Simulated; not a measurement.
Values are calculated unless marked as measured or tabulated.
Neutral francium inside a hard spherical wall (all orbitals vanish at R), configuration held at [Rn] 7s1 and not refilled when levels cross. Level of theory: scalar-relativistic Kohn-Sham, LDA (Slater exchange, Perdew-Wang correlation), spin-polarised, spherical densities, finite nucleus; open shells are filled with parallel spins first (spin-orbit coupling, left out, can overturn this in heavy ions); Fermi nuclear charge, rms radius 5.6951 fm (a radial shooting solver on a logarithmic mesh with Libxc functionals). Eigenvalues in eV for spin up, with the zero of energy where the potential of the charges vanishes at infinity; a dash marks a level that is unbound or too diffuse for the functional's potential to be trusted. A positive occupied level is held by the wall or, in an anion where self-interaction has pushed it up, behind a barrier. The pressure on the wall is -dE/dV.

| R (bohr) | E (hartree) | kinetic (hartree) | e(5d) | e(6s) | e(6p) | e(7s) | e(7p, empty) | e(6d, empty) | pressure (GPa) |
|---|---|---|---|---|---|---|---|---|---|
| free | -24235.9408 | 27869.776 | -57.681 | -28.632 | -12.345 | -2.495 | -0.743 | -0.428 | 0 |
| 20 | -24235.9408 | 27869.776 | -57.681 | -28.632 | -12.345 | -2.494 | -0.736 | -0.423 | < 0.0001 |
| 15 | -24235.9407 | 27869.778 | -57.666 | -28.616 | -12.330 | -2.483 | -0.663 | -0.382 | 0.00106 |
| 10 | -24235.9348 | 27869.818 | -57.373 | -28.331 | -12.060 | -2.172 | 0.204 | 0.072 | 0.104 |
| 8 | -24235.9147 | 27869.918 | -56.891 | -27.869 | -11.634 | -1.386 | 1.880 | 0.843 | 0.713 |
| 7 | -24235.8846 | 27870.053 | -56.418 | -27.431 | -11.237 | -0.377 | 3.793 | 1.647 | 2.12 |
| 6 | -24235.8111 | 27870.384 | -55.527 | -26.643 | -10.518 | 1.780 | 7.508 | 3.139 | 7.53 |
| 5 | -24235.5971 | 27871.361 | -53.485 | -24.938 | -8.872 | 6.970 | 15.518 | 6.339 | 34.3 |
| 3 | -24231.1556 | 27889.102 | -34.264 | -7.685 | 12.260 | 69.266 | 94.104 | 40.772 | 2010 |
| 2.5 | -24224.5798 | 27913.120 | -18.857 | 11.026 | 36.843 | 133.79 | 169.04 | 76.715 | 7900 |
| 2 | -24204.5947 | 27982.450 | 13.843 | 62.406 | 102.45 | 284.26 | 337.39 | 162.84 | 40800 |

Time and hardware: 11 timed runs behind this took 0.35 to 0.41 s of wall time each (median 0.37 s), on one thread (processor not recorded).
